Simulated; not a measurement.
C4F5, charge +1, singlet, geometry from GFN2-xTB (a state made from the parent by changing its charge). Base run: PBE0/6-31G.

The program was given this input:
Input:
```yaml
crystal:
  periodic: [false, false, false]
  atoms:
    - {symbol: F, position_ang: [-0.08417320, 2.24926571, 0.44693439]}
    - {symbol: C, position_ang: [0.06524787, 1.02420408, 0.18578024]}
    - {symbol: C, position_ang: [1.16150928, 0.21199808, -0.15807597]}
    - {symbol: F, position_ang: [2.40910908, 0.43970936, -0.32786846]}
    - {symbol: C, position_ang: [0.36619089, -0.94545810, -0.24449703]}
    - {symbol: F, position_ang: [0.58907346, -2.15711158, -0.51564895]}
    - {symbol: C, position_ang: [-0.93375350, -0.17042821, 0.12707948]}
    - {symbol: F, position_ang: [-1.49815460, -0.50663220, 1.27135491]}
    - {symbol: F, position_ang: [-1.85531776, -0.10544187, -0.81496303]}
basis:
  gaussian:
    orbitals: 6-31G
hamiltonian:
  xc: pbe0
total_charge: 1
```

The base run was repeated with changes; each row names its change, and settings that it needs were set with it.

| change | E (Eh) |
|---|---|
| base | -650.34795 |
| functional = PBE0-DH | ___ |
| functional = wB97X-V | -650.77056 |
| functional = BHLYP | -650.68733 |
| functional = lc_wpbe | ___ |
| functional = SVWN5 | -646.50841 |
| functional = PBE-QIDH | -649.90034 |
| functional = hf | ___ |
| functional = B2PLYP | -650.31583 |
| functional = wB97M-V | -650.83094 |
| functional = pbe; dispersion = d4 | -650.38517 |
| functional = wB97X | ___ |
| functional = blyp | -650.93263 |

Task: Complete the blanks.

Result: 
- functional = PBE0-DH, E (Eh): -650.18662
- functional = lc_wpbe, E (Eh): -650.58927
- functional = hf, E (Eh): -647.95994
- functional = wB97X, E (Eh): -650.83329

Total energies compare only within one method and basis.
